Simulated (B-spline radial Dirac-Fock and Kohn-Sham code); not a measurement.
## How the binding energies of Xe⁴⁺ add up

System: Xe⁴⁺ in the configuration 1s2 2s2 2p6 3s2 3p6 3d10 4s2 4p6 4d10 5s2 5p2, inside a Watson sphere of charge -4 and radius 2.2 Å (a model of the Madelung potential; inside it an electron's potential energy is raised by 26.2 eV); nuclear rms radius 4.7859 fm (A = 132).

These are calculated numbers from a radial atomic solver; the model is relaxed Dirac-Fock hole states (ΔSCF) with Breit and QED corrections and a finite nucleus. No correlation. Energies are counted from the vacuum level.

All terms are in eV, carry their sign (relaxation lowers the binding energy) and add up to the binding energy; ⟨r⟩ is the mean radius of the orbital in the initial state.

| subshell | −ε (Koopmans) | relaxation | Breit | self-energy | vacuum polarisation | binding energy | ⟨r⟩ (bohr) |
| --- | --- | --- | --- | --- | --- | --- | --- |
| K | 34777.9 | -65.87 | -81.71 | -48.52 | 6.82 | 34588.6 | 0.027 |
| L1 | 5530.9 | -34.38 | -7.83 | -6.09 | 0.79 | 5483.3 | 0.114 |
| L2 | 5183.0 | -38.05 | -13.19 | 0.38 | -0.02 | 5132.1 | 0.096 |
| L3 | 4857.1 | -36.63 | -8.63 | -0.18 | -0.04 | 4811.6 | 0.102 |
| M1 | 1191.6 | -13.95 | -1.15 | -1.25 | 0.16 | 1175.4 | 0.305 |
| M2 | 1045.9 | -14.53 | -2.07 | 0.08 | -0.01 | 1029.4 | 0.295 |
| M3 | 982.4 | -13.95 | -1.19 | -0.02 | -0.01 | 967.2 | 0.307 |
| M4 | 729.4 | -15.62 | -0.66 | 0.12 | -0.01 | 713.2 | 0.278 |
| M5 | 716.1 | -15.38 | -0.31 | 0.08 | -0.01 | 700.5 | 0.281 |
| N1 | 250.0 | -3.93 | -0.18 | -0.26 | 0.03 | 245.7 | 0.716 |
| N2 | 196.0 | -3.78 | -0.34 | 0.03 | 0.00 | 191.9 | 0.747 |
| N3 | 183.2 | -3.54 | -0.16 | 0.01 | 0.00 | 179.5 | 0.773 |
| N4 | 94.13 | -3.05 | -0.03 | 0.03 | 0.00 | 91.07 | 0.862 |
| N5 | 92.01 | -2.97 | 0.02 | 0.02 | 0.00 | 89.09 | 0.873 |
| O1 | 40.71 | -0.39 | -0.03 | -0.04 | 0.01 | 40.26 | 1.735 |
| O2,3 | 26.80 | -0.27 | -0.03 | 0.00 | 0.00 | 26.50 | 1.980 |

For the deepest level, K (1s), the Breit terms make up -0.236 % of the binding energy, QED -0.121 % and orbital relaxation -0.190 %.

Spin-orbit splittings: 2p 320.5 eV, 3p 62.19 eV, 3d 12.68 eV, 4p 12.40 eV, 4d 1.98 eV.
